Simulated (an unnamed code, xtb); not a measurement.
Species: 3-bromoselenophene, C4H3BrSe (charge 0, singlet). SMILES: Brc1cc[se]c1

Atoms: Br1, C2, C3, C4, Se5, C6, H7, H8, H9. Bonds: Br1-C2, C2-C3, C2-C6, C3-C4, C3-H7, C4-Se5, C4-H8, Se5-C6, C6-H9.

Optimised bond lengths (Å) and angles (degrees) at several levels: GFN-FF with xtb; GFN1-xTB with xtb; HF/def2-TZVP with the unnamed code; SVWN5/def2-TZVP with the unnamed code; r2SCAN/def2-TZVP with the unnamed code; B3LYP-D3(BJ)/def2-TZVP with the unnamed code; wB97X-V/def2-TZVP with the unnamed code.

| coordinate | GFN-FF | GFN1-xTB | HF/def2-TZVP | SVWN5/def2-TZVP | r2SCAN/def2-TZVP | B3LYP-D3(BJ)/def2-TZVP | wB97X-V/def2-TZVP |
|---|---|---|---|---|---|---|---|
| Br1-C2 | 1.896 | 1.903 | 1.888 | (withheld) | 1.893 | 1.902 | 1.883 |
| C2-C3 | 1.466 | 1.421 | 1.439 | (withheld) | 1.423 | 1.428 | 1.432 |
| C2-C6 | 1.329 | 1.353 | 1.333 | (withheld) | 1.359 | 1.354 | 1.353 |
| C3-C4 | 1.331 | 1.353 | 1.336 | (withheld) | 1.360 | 1.356 | 1.354 |
| C3-H7 | 1.079 | 1.081 | 1.072 | (withheld) | 1.082 | 1.080 | 1.083 |
| C4-Se5 | 1.890 | 1.855 | 1.860 | (withheld) | 1.859 | 1.870 | 1.852 |
| C4-H8 | 1.074 | 1.077 | 1.070 | (withheld) | 1.079 | 1.077 | 1.081 |
| Se5-C6 | 1.899 | 1.853 | 1.861 | (withheld) | 1.859 | 1.870 | 1.851 |
| Br1-C2-C3 | 122.1 | 121.7 | 120.8 | 121.3 | 121.1 | 121.1 | 121.3 |
| Br1-C2-C6 | 123.0 | 123.2 | 123.0 | 122.4 | 122.3 | 122.4 | 122.8 |
| C3-C2-C6 | 114.9 | 115.1 | 116.2 | 116.3 | 116.6 | 116.5 | 116.0 |
| C2-C3-C4 | 115.6 | 113.6 | 113.8 | 113.7 | 113.7 | 113.8 | 113.6 |
| C2-C3-H7 | 121.1 | 122.1 | 122.3 | 122.5 | 122.6 | 122.5 | 122.5 |

Q: Some entries are withheld; supply them.

A: 
- Br1-C2, SVWN5/def2-TZVP: 1.873
- C2-C3, SVWN5/def2-TZVP: 1.414
- C2-C6, SVWN5/def2-TZVP: 1.358
- C3-C4, SVWN5/def2-TZVP: 1.358
- C3-H7, SVWN5/def2-TZVP: 1.092
- C4-Se5, SVWN5/def2-TZVP: 1.845
- C4-H8, SVWN5/def2-TZVP: 1.089
- Se5-C6, SVWN5/def2-TZVP: 1.844
